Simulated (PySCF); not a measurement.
C2H3AlF3N, neutral, multiplicity 1. Atoms are numbered in the order given.

```xyz
10

Al     0.0000     0.0000    -1.0791
F     -0.4788     1.5645    -1.3845
F     -1.1155    -1.1969    -1.3845
F      1.5943    -0.3676    -1.3845
C      0.0000     0.0000     3.5054
C      0.0000     0.0000     2.0619
N      0.0000     0.0000     0.9124
H     -0.6472    -0.8090     3.8735
H     -0.3770     0.9650     3.8735
H      1.0242    -0.1560     3.8735
```

Geometry optimised at PBE0-D3(BJ)/def2-SVP. The structure was generated by enumeration; whether it is a known compound was not checked.

These are PBE0/pcSseg-1 in PySCF values and carry that method's errors.

GIAO shieldings, no solvent; atoms alike by connectivity are averaged. δ = σ(ref) − σ: ¹⁹F against CFCl3 (σ = 167.2 ppm); ¹³C against TMS (σ = 186.3 ppm); ¹⁵N against NH3 (σ = 267.4 ppm); ¹H against TMS (σ = 31.56 ppm), references at their B3LYP-D3(BJ)/def2-TZVP geometries, non-relativistic.

```csv
nucleus,atoms,count,δ (ppm)
¹⁹F,"F2, F3, F4",3,-203.1
¹³C,C6,1,124.0
¹³C,C5,1,2.8
¹⁵N,N7,1,229.5
¹H,"H8, H9, H10",3,2.65
```
